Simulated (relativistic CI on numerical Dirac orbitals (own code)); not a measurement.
# Electric-dipole lines of Ra33+

These numbers are calculated, not measured: Dirac-Coulomb-Breit CI, orbitals from a KLI potential per configuration, QED by a radiative potential, unscaled Slater integrals (own radial code, finite nucleus).

Configurations in the expansion (outside the closed core [Ar] 3d10): 4s²4p⁶4d¹⁰4f⁹, 4s²4p⁶4d⁹4f¹⁰, 4s²4p⁶4d¹⁰4f⁷5s², 4s²4p⁵4d¹⁰4f¹⁰, 4s4p⁶4d¹⁰4f¹⁰, 4p⁶4d¹⁰4f¹¹, 4p⁶4d¹⁰4f¹⁰5s. Levels of other configurations are missing.

| λ vac (nm) | Lower | Upper | A (s⁻¹) | gf | Branching (%) |
| --- | --- | --- | --- | --- | --- |
| 4.2749 | 4s²4p⁶4d¹⁰4f⁹ ⁴K°17/2 [13] | 4s²4p⁶4d⁹4f¹⁰ ⁶K19/2 [200] | 5.58e+09 | 3.06e-02 | 66.5 |
| 4.2855 | 4s²4p⁶4d¹⁰4f⁹ ⁴L°19/2 [16] | 4s²4p⁶4d⁹4f¹⁰ ⁶K19/2 [200] | 6.11e+07 | 3.37e-04 | 0.7 |
| 4.3329 | 4s²4p⁶4d¹⁰4f⁹ ⁴M°21/2 [15] | 4s²4p⁶4d⁹4f¹⁰ ⁶L21/2 [199] | 9.77e+08 | 6.05e-03 | 24.3 |
| 4.3382 | 4s²4p⁶4d¹⁰4f⁹ ⁴L°19/2 [16] | 4s²4p⁶4d⁹4f¹⁰ ⁶L21/2 [199] | 2.55e+09 | 1.58e-02 | 63.5 |
| 4.3932 | 4s²4p⁶4d¹⁰4f⁹ ⁴M°17/2 [34] | 4s²4p⁶4d⁹4f¹⁰ ⁶K19/2 [200] | 4.24e+08 | 2.45e-03 | 5.1 |
| 4.4079 | 4s²4p⁶4d¹⁰4f⁹ ⁴M°19/2 [39] | 4s²4p⁶4d⁹4f¹⁰ ⁶K19/2 [200] | 3.52e+07 | 2.05e-04 | 0.4 |
| 4.4523 | 4s²4p⁶4d¹⁰4f⁹ ²M°19/2 [51] | 4s²4p⁶4d⁹4f¹⁰ ⁶K19/2 [200] | 7.79e+06 | 4.63e-05 | 0.1 |
| 4.4637 | 4s²4p⁶4d¹⁰4f⁹ ⁴M°19/2 [39] | 4s²4p⁶4d⁹4f¹⁰ ⁶L21/2 [199] | 4.64e+08 | 3.05e-03 | 11.6 |
| 4.4900 | 4s²4p⁶4d¹⁰4f⁹ ²L°17/2 [62] | 4s²4p⁶4d⁹4f¹⁰ ⁶K19/2 [200] | 5.76e+08 | 3.48e-03 | 6.9 |
| 4.5054 | 4s²4p⁶4d¹⁰4f⁹ ²O°21/2 [49] | 4s²4p⁶4d⁹4f¹⁰ ⁶L21/2 [199] | 1.52e+07 | 1.02e-04 | 0.4 |
| 4.5092 | 4s²4p⁶4d¹⁰4f⁹ ²M°19/2 [51] | 4s²4p⁶4d⁹4f¹⁰ ⁶L21/2 [199] | 6.96e+06 | 4.67e-05 | 0.2 |
| 4.5421 | 4s²4p⁶4d¹⁰4f⁹ ⁴K°17/2 [79] | 4s²4p⁶4d⁹4f¹⁰ ⁶K19/2 [200] | 1.28e+09 | 7.93e-03 | 15.3 |
| 4.5537 | 4s²4p⁶4d¹⁰4f⁹ ²O°23/2 [66] | 4s²4p⁶4d⁹4f¹⁰ ⁶L21/2 [199] | 6.96e+05 | 4.76e-06 | 0.0 |
| 4.5607 | 4s²4p⁶4d¹⁰4f⁹ ²N°19/2 [87] | 4s²4p⁶4d⁹4f¹⁰ ⁶K19/2 [200] | 5.30e+06 | 3.31e-05 | 0.1 |
| 4.5718 | 4s²4p⁶4d¹⁰4f⁹ ²L°17/2 [91] | 4s²4p⁶4d⁹4f¹⁰ ⁶K19/2 [200] | 1.66e+07 | 1.04e-04 | 0.2 |
| 4.6119 | 4s²4p⁶4d¹⁰4f⁹ ²L°17/2 [103] | 4s²4p⁶4d⁹4f¹⁰ ⁶K19/2 [200] | 5.04e+07 | 3.22e-04 | 0.6 |
| 4.6204 | 4s²4p⁶4d¹⁰4f⁹ ²N°19/2 [87] | 4s²4p⁶4d⁹4f¹⁰ ⁶L21/2 [199] | 6.09e+04 | 4.28e-07 | 0.0 |
| 4.6829 | 4s²4p⁶4d¹⁰4f⁹ ²M°17/2 [123] | 4s²4p⁶4d⁹4f¹⁰ ⁶K19/2 [200] | 9.14e+04 | 6.01e-07 | 0.0 |
| 4.6960 | 4s²4p⁶4d¹⁰4f⁹ ²O°21/2 [111] | 4s²4p⁶4d⁹4f¹⁰ ⁶L21/2 [199] | 2.14e+05 | 1.56e-06 | 0.0 |
| 4.7157 | 4s²4p⁶4d¹⁰4f⁹ ²M°19/2 [133] | 4s²4p⁶4d⁹4f¹⁰ ⁶K19/2 [200] | 3.54e+05 | 2.36e-06 | 0.0 |
| 4.8946 | 4s²4p⁶4d¹⁰4f⁹ ²L°17/2 [170] | 4s²4p⁶4d⁹4f¹⁰ ⁶K19/2 [200] | 2.74e+06 | 1.97e-05 | 0.0 |

Terms are leading LS components. Brackets give the number of a level in order of energy, since labels repeat. The list gives strong lines, with weight on those to low levels, without lines whose two gauges differ by over a factor of 2.5, among the lowest 200 of 2570 levels, so that lines to higher ones, which can be the strongest, are missing. Levels whose partners in the same complex of configurations lie outside the list can be far off, and so can their lines. Rates are taken at the computed energies, electric ones in the length gauge.

At this charge energies of transitions that change n are usually good to better than 1 %, and those within a shell (Δn = 0) to a few per cent. Terms inside the open d or f shell come out 10 to 20 % too wide with unscaled integrals.

LS names give the leading component of a level, which can be under half, so a name can repeat, a term be missing and a line seem to break the LS rules.

The calculation behind this took 2.3 s of wall time on one thread (processor not recorded).
